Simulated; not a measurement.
**Molecular dynamics of C₂H₇AlBrF**

The input (input.yaml):

```yaml
crystal:
  periodic: [false, false, false]
  atoms:
    - { symbol: Al, position_ang: [0.013427, 0.257721, -0.126522] }
    - { symbol: F, position_ang: [0.008252, 0.072596, 1.660235] }
    - { symbol: C, position_ang: [1.761553, -0.081114, -0.90094] }
    - { symbol: H, position_ang: [1.927123, -1.161116, -1.054911] }
    - { symbol: H, position_ang: [1.865615, 0.404314, -1.885269] }
    - { symbol: H, position_ang: [2.573938, 0.290235, -0.25669] }
    - { symbol: C, position_ang: [-1.749557, 0.003349, -0.899696] }
    - { symbol: H, position_ang: [-1.976958, -1.068954, -1.026575] }
    - { symbol: H, position_ang: [-2.540139, 0.436766, -0.26718] }
    - { symbol: H, position_ang: [-1.823761, 0.468838, -1.896193] }
    - { symbol: Br, position_ang: [0.075967, 2.72385, 0.836354] }
    - { symbol: H, position_ang: [0.042239, 1.410213, 1.704786] }
basis:
  gaussian: { orbitals: def2-SVP }
hamiltonian:
  xc: pbe0
  dispersion: d4
md:
  timestep: 0.5
  n_steps: 200
  ensemble: nve
  temperature: 100.0
  initial_velocities: maxwell_boltzmann
  seed: 9828
```

Command:

```bash
$ dft run input.yaml --threads 4 --pin off --max-ram 5120MiB --backend cpu --events-out ev --progress --plain --runs-dir out
```

It starts at the highest image of a converged band, a first-order saddle point between two minima.

Output, in part (one step line in 4, the closing report, with atoms numbered from 0):

```
md step     0: t =     0.00 fs  T =   100.0 K  F+E_penalty+E_count = -81520.55135278 eV  E_kin = 0.129260 eV  conserved = -81520.42209278 eV  (25 SCF iters)
md step     4: t =     2.00 fs  T =    82.7 K  F+E_penalty+E_count = -81520.52863027 eV  E_kin = 0.106843 eV  conserved = -81520.42178745 eV  (23 SCF iters)
md step     8: t =     4.00 fs  T =    70.3 K  F+E_penalty+E_count = -81520.51270948 eV  E_kin = 0.090875 eV  conserved = -81520.42183441 eV  (23 SCF iters)
md step    12: t =     6.00 fs  T =    61.0 K  F+E_penalty+E_count = -81520.50076798 eV  E_kin = 0.078836 eV  conserved = -81520.42193164 eV  (23 SCF iters)
md step    16: t =     8.00 fs  T =    44.9 K  F+E_penalty+E_count = -81520.47974511 eV  E_kin = 0.058096 eV  conserved = -81520.42164882 eV  (22 SCF iters)
md step    20: t =    10.00 fs  T =    55.6 K  F+E_penalty+E_count = -81520.49379513 eV  E_kin = 0.071838 eV  conserved = -81520.42195699 eV  (23 SCF iters)
md step    24: t =    12.00 fs  T =    54.1 K  F+E_penalty+E_count = -81520.49187280 eV  E_kin = 0.069993 eV  conserved = -81520.42187975 eV  (23 SCF iters)
md step    28: t =    14.00 fs  T =    47.6 K  F+E_penalty+E_count = -81520.48320961 eV  E_kin = 0.061464 eV  conserved = -81520.42174609 eV  (22 SCF iters)
md step    32: t =    16.00 fs  T =    53.5 K  F+E_penalty+E_count = -81520.49105083 eV  E_kin = 0.069092 eV  conserved = -81520.42195901 eV  (23 SCF iters)
md step    36: t =    18.00 fs  T =    48.0 K  F+E_penalty+E_count = -81520.48377745 eV  E_kin = 0.062069 eV  conserved = -81520.42170834 eV  (23 SCF iters)
md step    40: t =    20.00 fs  T =    62.0 K  F+E_penalty+E_count = -81520.50201345 eV  E_kin = 0.080181 eV  conserved = -81520.42183242 eV  (23 SCF iters)
md step    44: t =    22.00 fs  T =    78.5 K  F+E_penalty+E_count = -81520.52351069 eV  E_kin = 0.101523 eV  conserved = -81520.42198721 eV  (23 SCF iters)
md step    48: t =    24.00 fs  T =    76.4 K  F+E_penalty+E_count = -81520.52049078 eV  E_kin = 0.098730 eV  conserved = -81520.42176110 eV  (23 SCF iters)
md step    52: t =    26.00 fs  T =    81.4 K  F+E_penalty+E_count = -81520.52723432 eV  E_kin = 0.105252 eV  conserved = -81520.42198196 eV  (22 SCF iters)
md step    56: t =    28.00 fs  T =    68.9 K  F+E_penalty+E_count = -81520.51086965 eV  E_kin = 0.089030 eV  conserved = -81520.42183990 eV  (23 SCF iters)
md step    60: t =    30.00 fs  T =    58.1 K  F+E_penalty+E_count = -81520.49686309 eV  E_kin = 0.075123 eV  conserved = -81520.42174051 eV  (23 SCF iters)
md step    64: t =    32.00 fs  T =    61.4 K  F+E_penalty+E_count = -81520.50133691 eV  E_kin = 0.079351 eV  conserved = -81520.42198575 eV  (23 SCF iters)
md step    68: t =    34.00 fs  T =    49.1 K  F+E_penalty+E_count = -81520.48521647 eV  E_kin = 0.063469 eV  conserved = -81520.42174776 eV  (23 SCF iters)
md step    72: t =    36.00 fs  T =    48.3 K  F+E_penalty+E_count = -81520.48426547 eV  E_kin = 0.062390 eV  conserved = -81520.42187527 eV  (23 SCF iters)
md step    76: t =    38.00 fs  T =    45.1 K  F+E_penalty+E_count = -81520.48015263 eV  E_kin = 0.058258 eV  conserved = -81520.42189437 eV  (23 SCF iters)
md step    80: t =    40.00 fs  T =    38.5 K  F+E_penalty+E_count = -81520.47141837 eV  E_kin = 0.049728 eV  conserved = -81520.42169001 eV  (22 SCF iters)
md step    84: t =    42.00 fs  T =    53.1 K  F+E_penalty+E_count = -81520.49053586 eV  E_kin = 0.068584 eV  conserved = -81520.42195223 eV  (23 SCF iters)
md step    88: t =    44.00 fs  T =    56.6 K  F+E_penalty+E_count = -81520.49503837 eV  E_kin = 0.073214 eV  conserved = -81520.42182416 eV  (23 SCF iters)
md step    92: t =    46.00 fs  T =    62.6 K  F+E_penalty+E_count = -81520.50274367 eV  E_kin = 0.080927 eV  conserved = -81520.42181618 eV  (23 SCF iters)
md step    96: t =    48.00 fs  T =    71.9 K  F+E_penalty+E_count = -81520.51488498 eV  E_kin = 0.092908 eV  conserved = -81520.42197676 eV  (23 SCF iters)
md step   100: t =    50.00 fs  T =    65.3 K  F+E_penalty+E_count = -81520.50612408 eV  E_kin = 0.084387 eV  conserved = -81520.42173677 eV  (23 SCF iters)
md step   104: t =    52.00 fs  T =    72.1 K  F+E_penalty+E_count = -81520.51505374 eV  E_kin = 0.093164 eV  conserved = -81520.42188947 eV  (23 SCF iters)
md step   108: t =    54.00 fs  T =    74.7 K  F+E_penalty+E_count = -81520.51838146 eV  E_kin = 0.096498 eV  conserved = -81520.42188343 eV  (23 SCF iters)
md step   112: t =    56.00 fs  T =    72.9 K  F+E_penalty+E_count = -81520.51605389 eV  E_kin = 0.094276 eV  conserved = -81520.42177746 eV  (23 SCF iters)
md step   116: t =    58.00 fs  T =    78.1 K  F+E_penalty+E_count = -81520.52290958 eV  E_kin = 0.100906 eV  conserved = -81520.42200348 eV  (23 SCF iters)
md step   120: t =    60.00 fs  T =    62.9 K  F+E_penalty+E_count = -81520.50305510 eV  E_kin = 0.081256 eV  conserved = -81520.42179862 eV  (23 SCF iters)
md step   124: t =    62.00 fs  T =    54.0 K  F+E_penalty+E_count = -81520.49165508 eV  E_kin = 0.069864 eV  conserved = -81520.42179118 eV  (23 SCF iters)
md step   128: t =    64.00 fs  T =    55.1 K  F+E_penalty+E_count = -81520.49311417 eV  E_kin = 0.071216 eV  conserved = -81520.42189817 eV  (23 SCF iters)
md step   132: t =    66.00 fs  T =    54.0 K  F+E_penalty+E_count = -81520.49147271 eV  E_kin = 0.069743 eV  conserved = -81520.42173019 eV  (23 SCF iters)
md step   136: t =    68.00 fs  T =    68.4 K  F+E_penalty+E_count = -81520.51032278 eV  E_kin = 0.088373 eV  conserved = -81520.42194945 eV  (23 SCF iters)
md step   140: t =    70.00 fs  T =    70.2 K  F+E_penalty+E_count = -81520.51258869 eV  E_kin = 0.090695 eV  conserved = -81520.42189371 eV  (23 SCF iters)
md step   144: t =    72.00 fs  T =    65.0 K  F+E_penalty+E_count = -81520.50576871 eV  E_kin = 0.083981 eV  conserved = -81520.42178760 eV  (23 SCF iters)
md step   148: t =    74.00 fs  T =    66.4 K  F+E_penalty+E_count = -81520.50777691 eV  E_kin = 0.085831 eV  conserved = -81520.42194542 eV  (23 SCF iters)
md step   152: t =    76.00 fs  T =    58.6 K  F+E_penalty+E_count = -81520.49751085 eV  E_kin = 0.075796 eV  conserved = -81520.42171491 eV  (23 SCF iters)
md step   156: t =    78.00 fs  T =    70.1 K  F+E_penalty+E_count = -81520.51250208 eV  E_kin = 0.090658 eV  conserved = -81520.42184378 eV  (23 SCF iters)
md step   160: t =    80.00 fs  T =    84.3 K  F+E_penalty+E_count = -81520.53093064 eV  E_kin = 0.108971 eV  conserved = -81520.42195924 eV  (23 SCF iters)
md step   164: t =    82.00 fs  T =    83.7 K  F+E_penalty+E_count = -81520.52999722 eV  E_kin = 0.108201 eV  conserved = -81520.42179648 eV  (23 SCF iters)
md step   168: t =    84.00 fs  T =    86.5 K  F+E_penalty+E_count = -81520.53377954 eV  E_kin = 0.111813 eV  conserved = -81520.42196696 eV  (23 SCF iters)
md step   172: t =    86.00 fs  T =    74.2 K  F+E_penalty+E_count = -81520.51771527 eV  E_kin = 0.095902 eV  conserved = -81520.42181317 eV  (23 SCF iters)
md step   176: t =    88.00 fs  T =    68.1 K  F+E_penalty+E_count = -81520.50974595 eV  E_kin = 0.087990 eV  conserved = -81520.42175640 eV  (23 SCF iters)
md step   180: t =    90.00 fs  T =    76.2 K  F+E_penalty+E_count = -81520.52048698 eV  E_kin = 0.098545 eV  conserved = -81520.42194156 eV  (23 SCF iters)
md step   184: t =    92.00 fs  T =    75.5 K  F+E_penalty+E_count = -81520.51934921 eV  E_kin = 0.097580 eV  conserved = -81520.42176888 eV  (23 SCF iters)
md step   188: t =    94.00 fs  T =    84.1 K  F+E_penalty+E_count = -81520.53069527 eV  E_kin = 0.108755 eV  conserved = -81520.42194000 eV  (23 SCF iters)
md step   192: t =    96.00 fs  T =    79.8 K  F+E_penalty+E_count = -81520.52503917 eV  E_kin = 0.103103 eV  conserved = -81520.42193644 eV  (23 SCF iters)
md step   196: t =    98.00 fs  T =    64.8 K  F+E_penalty+E_count = -81520.50552693 eV  E_kin = 0.083825 eV  conserved = -81520.42170197 eV  (23 SCF iters)
md step   200: t =   100.00 fs  T =    69.5 K  F+E_penalty+E_count = -81520.51177564 eV  E_kin = 0.089830 eV  conserved = -81520.42194604 eV  (27 SCF iters)
Total energy: -81520.51180708 eV, -2995.8235523228 hartree
Atom 0 at    -0.055304     0.070121    -0.080452 Å, force     0.246742    -0.151444     0.001893 eV/Å
Atom 1 at    -0.062798    -0.140365     1.616219 Å, force     0.003719     0.123425    -0.083946 eV/Å
Atom 2 at     1.703887     0.036596    -0.912064 Å, force     0.471020     0.023079    -0.285681 eV/Å
Atom 3 at     2.241206    -0.876779    -0.590244 Å, force     0.011789     0.125769     0.089650 eV/Å
Atom 4 at     1.744278     0.015025    -2.019565 Å, force    -0.305266    -0.000816     0.172702 eV/Å
Atom 5 at     2.329218     0.906239    -0.623483 Å, force    -0.126691    -0.239785     0.131111 eV/Å
Atom 6 at    -1.755425    -0.155637    -0.975101 Å, force    -0.005306     0.327847     0.019551 eV/Å
Atom 7 at    -1.850862    -1.133237    -1.481657 Å, force    -0.085220     0.125025     0.128541 eV/Å
Atom 8 at    -2.598662     0.025261    -0.297042 Å, force    -0.161743    -0.301126     0.127874 eV/Å
Atom 9 at    -1.844681     0.632187    -1.735027 Å, force     0.042041     0.012440    -0.327483 eV/Å
Atom 10 at     0.126546     2.836124     0.846701 Å, force    -0.140267     0.007222     0.000726 eV/Å
Atom 11 at    -0.025918     1.838899     1.872272 Å, force     0.049183    -0.051636     0.025060 eV/Å
Dipole moment:    -0.013361     0.190354    -0.133398 e Å
```

The run went to its last step. The conserved energy stayed within 0.038 meV per atom of its start (net change 0.012 meV per atom), so the integration is sound. A run of 0.1 ps of so small a system gives no equilibrium averages. The orbitals stay closed-shell, which can raise the energy where a bond breaks towards radicals; this wasn't checked here.

Between its relaxed ends the band would form F2–H12 and break Br11–H12. These pairs go: F2–H12 1.34 → 2.00 Å, Br11–H12 1.58 → 1.44 Å. In the last frame they stand as before the step (other bonds may differ from the relaxed reactants and products). It ends as one piece, C2H7AlBrF. Pairs count as bonded within 1.25 times the sum of covalent radii (0.12 Å more for H–H).

Last frame:

```xyz
12
Properties=species:S:1:pos:R:3
Al -0.055 0.070 -0.081
F -0.063 -0.140 1.616
C 1.704 0.037 -0.912
H 2.241 -0.877 -0.590
H 1.744 0.015 -2.020
H 2.329 0.906 -0.624
C -1.755 -0.156 -0.975
H -1.851 -1.133 -1.482
H -2.599 0.025 -0.297
H -1.845 0.632 -1.735
Br 0.127 2.836 0.847
H -0.026 1.839 1.872
```

Time of the run: 7.9 min on 4 threads of Arm Neoverse V1 (shared host), peak memory 0.34 GiB.
